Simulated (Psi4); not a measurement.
Conformational energy of SMILES C#C[SiH2]CC (C4H8Si), singlet. Scanned: dihedral C2–Si3–C4–C5; all other coordinates were relaxed at GFN2-xTB. Points at φ and −φ are mirror images. Heavy atoms are numbered in the order of the SMILES C#C[SiH2]CC, hydrogens after them in the order of the atoms that carry them; the mirror image has the same energies with the sign of each dihedral reversed.

- B3LYP-D3(BJ)/def2-TZVP // GFN2-xTB (Psi4)
- wB97X-D/def2-TZVP // GFN2-xTB (Psi4)
- PBE/def2-TZVP // GFN2-xTB (Psi4)
- MP2/cc-pVTZ = Psi4 with DF-MP2 (frozen core)/cc-pVTZ // GFN2-xTB

Energies relative to the lowest point of each profile, in kcal/mol:

| φ / ° | B3LYP-D3(BJ)/def2-TZVP | wB97X-D/def2-TZVP | PBE/def2-TZVP |
|---|---|---|---|
| -140 | 1.59 | 1.60 | 1.32 |
| -100 | 1.48 | 1.47 | 1.28 |
| -80 | 0.52 | 0.52 | 0.42 |
| -60 | 0.00 | 0.00 | 0.00 |
| -40 | 0.44 | 0.46 | 0.47 |
| 0 | 1.92 | 1.88 | 1.94 |
| 20 | 1.41 | 1.41 | 1.44 |
| 40 | 0.44 | 0.46 | 0.47 |
| 60 | 0.00 | 0.00 | 0.00 |
| 80 | 0.52 | 0.52 | 0.42 |
| 120 | 1.98 | 1.96 | 1.71 |
| 160 | 0.78 | 0.76 | 0.54 |

Q: Estimate the MP2/cc-pVTZ values at these points.

A: -140: 1.83; -100: 1.69; -80: 0.61; -60: 0.00; -40: 0.42; 0: 1.94; 20: 1.43; 40: 0.42; 60: 0.00; 80: 0.61; 120: 2.25; 160: 0.94 (kcal/mol).
